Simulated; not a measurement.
```yaml
crystal:
  periodic: [false, false, false]
  atoms:
    - {symbol: Li, position_ang: [0.712348, 0.624634, 0.597454]}
    - {symbol: F, position_ang: [0.177736, 0.786491, -1.034020]}
    - {symbol: Li, position_ang: [-0.712333, -0.624633, -0.597462]}
    - {symbol: F, position_ang: [-0.177741, -0.786493, 1.034028]}
basis:
  gaussian: {orbitals: cc-pVTZ-PP}
hamiltonian: {xc: {name: LC-wPBE}}
scf: {omitted_lower_state_checks: [starts]}
output: {forces: true}
```

```sh
$ dft run in.yaml --threads 4 --pin off --events-out ev --progress --plain --max-ram 3916MiB
```

Output, abridged:

```
Functional definition: LC-wPBE
Error: [file] the basis set cc-pVTZ-PP has no functions for Li
```

In this input the basis set is misnamed or doesn't suit the job. The program refused the input.

Time and hardware: the run behind this (4 atoms in its input) lasted 0.1 s of wall time on 4 threads of Arm Neoverse V2. The host was shared, and the program was a development build.
